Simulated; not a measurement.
All-electron atom: U28+ in [Kr] 4d10 4f14 5s2 5p2.

All-electron calculation, Dirac Kohn-Sham, PBE, spin-unpolarised, spherical densities, finite nucleus; open shells are shared between the two j in proportion to 2j + 1; Fermi nuclear charge, rms radius 5.8571 fm. Program: a radial shooting solver on a logarithmic mesh with Libxc functionals.

Energy parts (hartree):
| part | energy |
|---|---|
| total | -27731.2282 |
| kinetic | 33968.9828 |
| electron-nucleus | -69729.7801 |
| Hartree | 8478.4026 |
| exchange-correlation | -448.8335 |

Orbitals (lengths in bohr, moments of r in powers of bohr):
| orbital | occ. | eigenvalue (hartree) | <r^4> | small-component weight |
|---|---|---|---|---|
| 1s1/2 | 2 | -4278.590 | 1.964e-07 | 1.27e-01 |
| 2s1/2 | 2 | -822.0994 | 0.00002661 | 3.00e-02 |
| 2p1/2 | 2 | -794.6719 | 0.00001518 | 3.02e-02 |
| 2p3/2 | 4 | -653.9477 | 0.00002866 | 2.55e-02 |
| 3s1/2 | 2 | -227.9530 | 0.0009421 | 1.03e-02 |
| 3p1/2 | 2 | -215.3075 | 0.0007969 | 1.03e-02 |
| 3p3/2 | 4 | -182.7968 | 0.001265 | 8.92e-03 |
| 3d3/2 | 4 | -162.4991 | 0.0007986 | 8.82e-03 |
| 3d5/2 | 6 | -155.8854 | 0.0009117 | 8.47e-03 |
| 4s1/2 | 2 | -77.76807 | 0.01862 | 3.79e-03 |
| 4p1/2 | 2 | -72.01686 | 0.01882 | 3.70e-03 |
| 4p3/2 | 4 | -63.39291 | 0.02821 | 3.18e-03 |
| 4d3/2 | 4 | -54.14645 | 0.02883 | 2.99e-03 |
| 4d5/2 | 6 | -52.53568 | 0.03214 | 2.86e-03 |
| 4f5/2 | 6 | -40.39638 | 0.03091 | 2.54e-03 |
| 4f7/2 | 8 | -39.96398 | 0.03246 | 2.49e-03 |
| 5s1/2 | 2 | -35.73559 | 0.2482 | 1.46e-03 |
| 5p1/2 | 0.666667 | -33.30595 | 0.2750 | 1.39e-03 |
| 5p3/2 | 1.33333 | -30.67831 | 0.3759 | 1.25e-03 |
| 5d3/2 | 0 | -26.84963 | 0.4617 | 1.14e-03 |
| 5d5/2 | 0 | -26.36177 | 0.4982 | 1.11e-03 |
| 6s1/2 | 0 | -20.81378 | 1.866 | 7.64e-04 |

The highest occupied level is 5p3/2 at -834.80 eV. The density falls to 0.001 e/bohr^3 at r = 1.44 bohr. Summed over all electrons, <r^2> = 6.665 bohr^2, which gives a Langevin (diamagnetic) susceptibility term of -5.28 x 10^-6 cm^3/mol. For comparison, the ionisation energy in NIST's Atomic Spectra Database is 930 eV (theoretical). In exact Kohn-Sham theory the highest level is minus the ionisation energy; the functional's error, spin-orbit coupling or QED terms that a run lacks, the filling of open shells and the uncertainty of a tabulated value can all part the two.

Beside tabulated values, note that spin-unpolarised runs miss the spin-polarisation part of the exchange energy of open shells.

The run behind this took 0.15 s on one thread (processor not recorded).
